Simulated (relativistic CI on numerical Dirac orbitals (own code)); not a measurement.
Calculated at this level of theory: Dirac-Coulomb-Breit CI, KLI orbitals optimised for each configuration, model QED (radiative potential, 1s self-energy scaled to tabulated hydrogen-like ionisation energies up to Z = 110 and extrapolated), unscaled Slater integrals (own radial code, finite nucleus).

The strongest absorption lines from the ground level of an ion, among the configurations computed and to levels below about 1050 eV (vacuum wavelength in Å, gf): 19.054 (0.085), 19.495 (5.5), 19.674 (3.2), 20.735 (0.97), 22.225 (0.22), 22.263 (0.33), 22.503 (0.28), 22.687 (0.052).

Task: Which ion is it?
A. Db⁶⁶⁺
B. Ts⁷⁶⁺
C. Ts⁷⁸⁺
D. Ts⁸⁰⁺

Result: C. Ts⁷⁸⁺ has 39 electrons and the ground level 4s²4p⁶4d³ ²D3/2; the strongest line goes to 4s²4p⁶4d²4f ²F°5/2. The pattern of lines fixes the number of electrons, and along that sequence the line energies rise steadily with the charge (about as its square where n changes within one kind of shell, about linearly where n is kept but much faster in heavy ions where fine structure, which grows about as Z⁴, sets the gap, and irregularly where shells cross), which fixes Z. Configurations outside the model, such as inner-shell arrays, can give stronger lines. At this charge energies of transitions that change n are usually good to better than 1 %, and those within a shell (Δn = 0) to a few per cent.

LS names give the leading component of a level, which can be under half, so a name can repeat, a term be missing and a line seem to break the LS rules.

Cost: the calculation behind this took 2.1 s on one thread of Intel Xeon Platinum 8375C (Ice Lake). The host was shared with other jobs, which can slow a run.
